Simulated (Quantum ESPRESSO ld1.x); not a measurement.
Values are calculated unless marked as measured or tabulated.
Li+, 2 electrons, occupied as [He] (the NIST ground configuration). Level of theory: Dirac Kohn-Sham, LDA (Slater exchange, VWN5 correlation), spin-unpolarised, spherical densities, point nucleus; speed of light set to 411.108 atomic units (3 times the physical value, a model run) (ld1.x of Quantum ESPRESSO 7.5).

Radial electron density D(r) = 4 pi r^2 rho(r):

```
   r/bohr * D(r) (the largest magnitude, 2.75, reaches the edge; | marks zero)
  0.02682 | *
  0.02905 | *
  0.03122 |  *
  0.03382 |  *
  0.03664 |   *
  0.03969 |   *
    0.043 |    *
  0.04658 |     *
  0.05006 |     *
  0.05423 |      *
  0.05874 |       *
  0.06363 |        *
  0.06893 |          *
  0.07408 |           *
  0.08025 |            *
  0.08693 |              *
  0.09417 |                *
    0.102 |                  *
   0.1096 |                    *
   0.1188 |                       *
   0.1287 |                         *
   0.1394 |                            *
    0.151 |                              *
   0.1623 |                                 *
   0.1758 |                                    *
   0.1904 |                                       *
   0.2063 |                                          *
   0.2234 |                                            *
    0.242 |                                               *
   0.2601 |                                                 *
   0.2818 |                                                   *
   0.3053 |                                                     *
   0.3307 |                                                      *
   0.3582 |                                                      *
    0.385 |                                                      *
    0.417 |                                                     *
   0.4518 |                                                    *
   0.4894 |                                                  *
   0.5301 |                                               *
   0.5697 |                                            *
   0.6172 |                                        *
   0.6686 |                                    *
   0.7243 |                                *
   0.7846 |                           *
   0.8431 |                       *
   0.9134 |                   *
   0.9894 |               *
    1.072 |            *
    1.161 |         *
    1.258 |      *
    1.352 |    *
    1.464 |   *
    1.586 | *
    1.718 |*
    1.862 |*
        2 |*
    2.167 *
    2.348 *
```

D(r) has 1 maximum, at r = 0.364 bohr.

Time and hardware: the run behind this needed 0.54 s on one thread (processor not recorded).
